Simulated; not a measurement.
Bk IV, configuration [Rn] 5f8.

Method: scalar-relativistic Kohn-Sham, Slater X-alpha with alpha = 0.581, spin-polarised, spherical densities, point nucleus; open shells are filled with parallel spins first (spin-orbit coupling, left out, can overturn this in heavy ions); computed with a radial shooting solver on a logarithmic mesh with Libxc functionals.

Energy parts (eV):
part                   energy
total              -870387.79
kinetic            1051275.33
electron-nucleus  -2228436.81
Hartree             318456.61
exchange            -11682.91

Orbitals (lengths in bohr, moments of r in powers of bohr):
| orbital | occ. | eigenvalue (eV) | <r> | <r^4> |
|---|---|---|---|---|
| 1s up | 1 | -132151.6 | 0.01258 | 1.466e-07 |
| 1s down | 1 | -132151.6 | 0.01258 | 1.466e-07 |
| 2s up | 1 | -25220.34 | 0.05282 | 0.00001957 |
| 2s down | 1 | -25220.30 | 0.05282 | 0.00001957 |
| 2p up | 3 | -20513.31 | 0.05005 | 0.00001895 |
| 2p down | 3 | -20513.27 | 0.05005 | 0.00001895 |
| 3s up | 1 | -6486.117 | 0.1365 | 0.0006903 |
| 3s down | 1 | -6485.471 | 0.1365 | 0.0006902 |
| 3p up | 3 | -5197.965 | 0.1422 | 0.0008622 |
| 3p down | 3 | -5197.290 | 0.1422 | 0.0008621 |
| 3d up | 5 | -4176.304 | 0.1297 | 0.0006709 |
| 3d down | 5 | -4175.755 | 0.1297 | 0.0006708 |
| 4s up | 1 | -1717.572 | 0.2942 | 0.01362 |
| 4s down | 1 | -1717.084 | 0.2942 | 0.01362 |
| 4p up | 3 | -1298.550 | 0.3197 | 0.01955 |
| 4p down | 3 | -1298.096 | 0.3197 | 0.01953 |
| 4d up | 5 | -910.7192 | 0.3309 | 0.02421 |
| 4d down | 5 | -910.2165 | 0.3308 | 0.02418 |
| 4f up | 7 | -510.8299 | 0.3227 | 0.02573 |
| 4f down | 7 | -510.1311 | 0.3225 | 0.02564 |
| 5s up | 1 | -410.4729 | 0.6019 | 0.2292 |
| 5s down | 1 | -408.2455 | 0.6008 | 0.2275 |
| 5p up | 3 | -277.5532 | 0.6816 | 0.3872 |
| 5p down | 3 | -274.7495 | 0.6801 | 0.3839 |
| 5d up | 5 | -147.2617 | 0.7919 | 0.7623 |
| 5d down | 5 | -143.9748 | 0.7900 | 0.7582 |
| 5f up | 7 | -29.6000 | 1.176 | 5.725 |
| 5f down | 1 | -26.3363 | 1.205 | 6.789 |
| 6s up | 1 | -80.5266 | 1.315 | 5.325 |
| 6s down | 1 | -77.3744 | 1.325 | 5.528 |
| 6p up | 3 | -48.7001 | 1.632 | 13.22 |
| 6p down | 3 | -46.3159 | 1.658 | 14.20 |

The highest occupied level is 5f down at -26.336 eV. The density falls to 0.001 e/bohr^3 at r = 3.46 bohr. Spin moment in Bohr magnetons: 6. Summed over all electrons, <r^2> = 50.93 bohr^2, which gives a Langevin (diamagnetic) susceptibility term of -40.3 x 10^-6 cm^3/mol.

Timing: the calculation behind this needed 0.41 s on one thread (processor not recorded).
